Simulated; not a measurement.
Results of a calculation; reference values are marked as such.
Question: Spin polarisation of the 4f9 shell in the terbium ion Tb+. Start: [Xe] 4f(up 4.5, down 4.5) 6s(up 0.5, down 0.5); electrons of 4f are moved from spin down to spin up, other shells keep equal spins. Level of theory: scalar-relativistic Kohn-Sham, r2SCAN, spin-polarised, spherical densities, finite nucleus; meta-GGA in the generalised Kohn-Sham scheme; Fermi nuclear charge, rms radius of each element as measured or else 0.836 A^(1/3) + 0.57 fm (a radial shooting solver on a logarithmic mesh with Libxc functionals). Estimate the energy gained and the exchange splitting at a moment of 5 Bohr magnetons.

Answer: At moment 5 the spin-polarisation energy is -6.095 eV and the 4f exchange splitting 4.857 eV, that is 0.971 eV per Bohr magneton; E = -I m^2/4 would give I = 0.975 eV.

Two timed runs behind this needed 0.26 s of wall time each, on one thread (processor not recorded).
